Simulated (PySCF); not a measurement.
Finite-field polarisability of B (boron, neutral)

[He] 2s2 2p1, 2P determinant. Calculation: PySCF 2.14, in aug-cc-pCVTZ-DK with one added diffuse shell each of s, p, d, f type (8s7p5d3f, 75 functions); the spin-free X2C one-electron Hamiltonian (Gaussian nucleus). Frozen: 1s2. Energy changes in a uniform field (μhartree):

| axis | F (au) | HF | MP2 | CCSD | CCSD(T) |
| --- | --- | --- | --- | --- | --- |
| x | 0.0031 | -98.365 | -82.605 | -88.860 | -89.391 |
| x | 0.0062 | -393.577 | -331.442 | -355.770 | -357.879 |
| y | 0.0028 | -100.725 | -97.691 | -96.820 | -97.064 |
| y | 0.0056 | -403.754 | -391.732 | -388.380 | -389.373 |

By symmetry the remaining axis equals x.

Task: Derive α along x at CCSD(T) from the two fields.

Result: With ΔE = −αF²/2 − γF⁴/24, α = −(16 ΔE(F) − ΔE(2F))/(6F²) = 18.60 bohr³.

Task: And the mean polarisability at each level?

Result: The components xx, yy, zz at CCSD(T) are 18.60, 24.74, 18.60, the third axis being equal by symmetry to one of the two computed. Means: HF 22.21, MP2 19.75, CCSD 20.55, CCSD(T) 20.64 bohr³. Reference: 20.5 ± 0.1 bohr³ (recommended; Schwerdtfeger and Nagle, table of static dipole polarizabilities (2023 update)).
